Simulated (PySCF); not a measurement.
A side-by-side comparison of computed properties.

First species: C₄H₅F₃O₂Si.
Structure used (GFN2-xTB), in Å, numbered top down from 1:
```xyz
15
C4H5F3O2Si angstrom
O     -1.0846    2.7045    1.2275
C     -0.2332    2.1948    0.5532
C     -0.1252    0.7552    0.2586
C     -1.2320    0.1212   -0.1193
C     -1.2727   -1.3296   -0.4661
F     -0.5652   -2.1042    0.3796
F     -0.7529   -1.5856   -1.6907
F     -2.5162   -1.8151   -0.4796
Si     1.6142   -0.0350    0.4419
O      2.0221   -0.8871   -0.8625
H      0.5843    2.7905    0.1027
H     -2.1830    0.6252   -0.2358
H      2.5900    1.0404    0.3879
H      1.5759   -0.8065    1.6784
H      1.5741   -1.6607   -1.1977
```

Second species: C3H5F.
Numbering: `[F:1][CH:2]1[CH2:3][CH2:4]1` (hydrogens: H5 on C2; H6, H7 on C3; H8, H9 on C4)

Levels: PBE0/pcSseg-1 for dipole moment, HOMO energy, LUMO energy and HOMO–LUMO gap; GFN2-xTB for rotational constant A and rotational constant C. Geometries: GFN2-xTB. Each species is one conformer at its optimised geometry, gas phase, non-relativistic unless stated; the electronic structure was computed with PySCF and density fitting.

The conformers computed, where there is a choice (atom-mapped SMILES and torsion angles):
- `[O:1]=[CH:2]/[C:3](=[CH:4]/[C:5]([F:6])([F:7])[F:8])[SiH2:9][OH:10]`: O1–C2–C3–C4 47°, C3–C4–C5–F6 43°, C2–C3–Si9–O10 -130°, H–O10–Si9–C3 -62°

**Question.** Which of the two has the higher rotational constant C, and by how much?

**Answer.** The second: 5.959 GHz against 0.632 GHz, a difference of 5.327 GHz.

**Question.** Which has the higher dipole moment?

**Answer.** The second: 1.74 D against 1.22 D, a difference of 0.52 D.

**Question.** Which has the higher HOMO energy?

**Answer.** The first: -7.95 eV against -8.14 eV, a difference of 0.19 eV.

**Question.** Which has the higher LUMO energy?

**Answer.** The second: 1.59 eV against -2.58 eV, a difference of 4.17 eV.

**Question.** Which of the two has the higher rotational constant A, and by how much?

**Answer.** The second: 17.378 GHz against 1.344 GHz, a difference of 16.034 GHz.

**Question.** Which has the higher HOMO–LUMO gap?

**Answer.** The second: 9.73 eV against 5.37 eV, a difference of 4.36 eV.

On the first: In atomic units the dipole is 0.48 e·bohr (1 au = 2.5417 D). A dipole of 1.22 D is allowed in C1, and pure rotational transitions are dipole-allowed.

On the second: In atomic units the dipole is 0.68 e·bohr (1 au = 2.5417 D).

Cost: of two timed runs behind this (PBE0/pcSseg-1 NMR shielding; inputs of 9 to 15 atoms), the shorter took 6.7 s of wall time and the longer 1.7 min, on one thread of Intel Xeon at 2.5 GHz (where recorded). Some hosts were shared with other jobs, which can slow a run.
